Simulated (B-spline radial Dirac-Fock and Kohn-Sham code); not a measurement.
Neutral radium: differential elastic cross section for electrons at 323 eV

Method: relativistic (Dirac) partial waves in the static field of the Dirac-Fock atom with Furness-McCarthy exchange, without polarisation or absorption potentials. Computed with a radial B-spline solver.

The run's input, task.json:

```json
{"items": [{
  "Z": 88,
  "q": 0,
  "cfg": [[1, 0, 2], [2, 0, 2], [2, 1, 6], [3, 0, 2], [3, 1, 6], [3, 2, 10], [4, 0, 2], [4, 1, 6], [4, 2, 10], [4, 3, 14], [5, 0, 2], [5, 1, 6], [5, 2, 10], [6, 0, 2], [6, 1, 6], [7, 0, 2]],
  "A": 226,
  "rrms": 5.7211,
  "do": "elastic",
  "energies": [[323.0, 0]],
  "theta": [5, 10, 15, 20, 25, 30, 35, 40, 45, 50, 55, 60, 65, 70, 75, 80, 85, 90, 95, 100, 105, 110, 115, 120, 125, 130, 135, 140, 145, 150, 155, 160, 165, 170, 175]
}]}
```

Command: `python xray2_run.py task.json out`

```tsv
θ (°)	dσ/dΩ (a₀²/sr)	Sherman function
5	166	-0.001
10	44.1	0.002
15	19.4	0.014
20	11.6	0.026
25	6.86	0.033
30	3.34	0.032
35	1.16	-0.009
40	0.422	-0.200
45	0.710	-0.142
50	1.34	-0.051
55	1.75	-0.007
60	1.68	0.026
65	1.22	0.062
70	0.634	0.120
75	0.181	0.268
80	0.00852	0.353
85	0.0963	-0.472
90	0.309	-0.272
95	0.487	-0.215
100	0.529	-0.198
105	0.429	-0.205
110	0.256	-0.235
115	0.105	-0.275
120	0.0380	-0.021
125	0.0564	0.347
130	0.110	0.273
135	0.138	0.224
140	0.106	0.223
145	0.0402	0.291
150	0.00851	-0.230
155	0.0899	-0.156
160	0.326	-0.067
165	0.692	-0.035
170	1.09	-0.018
175	1.41	-0.008
```

The total elastic cross section is 26.8 a₀², the first transport cross section 4.76 a₀² and the second, weighted with (3/2) sin²θ, 7.58 a₀². The mean deflection is ⟨1 − cos θ⟩ = 0.178, and 6.0 % of the collisions scatter beyond 90°.

On this grid of angles the cross section has minima near 40°, 80°, 120°, 150°, from interference among the few low partial waves with large phase shifts.
